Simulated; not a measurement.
Results of a calculation; reference values are marked as such.
No2+, 100 electrons, occupied as [Xe] 4f14 5d10 5f14 6s1 6p6 6f1 (not the ground configuration). Level of theory: Dirac Kohn-Sham, BLYP, spin-unpolarised, spherical densities, point nucleus; open shells are shared between the two j in proportion to 2j + 1 (a radial shooting solver on a logarithmic mesh with Libxc functionals).

Normalised radial functions P(r) = r R(r) (large component), r in bohr:

```
   r/bohr * 5f5/2 (the largest magnitude, 1.02, reaches the edge; | marks zero)
0.0009665                             *
 0.001587                             *
 0.002627                             *
 0.004349                             *
 0.007142                             *
  0.01182                             *
  0.01957                             *
  0.03239                             *
   0.0532                             | *
  0.08806                             |     *
   0.1458                             |            *
   0.2394                             |             *
   0.3962                       *     |
   0.6559  *                          |
    1.086     *                       |
    1.783                   *         |
    2.951                           * |
    4.885                             *
    8.022                             *
    13.28                             *
```

5f5/2: eigenvalue -31.470 eV, 1 radial node at r = 0.354 bohr, <r> = 1.00 bohr, 90 % of the charge inside 1.59 bohr.

Cost: the run behind this needed 0.36 s (wall time) on one thread (processor not recorded).
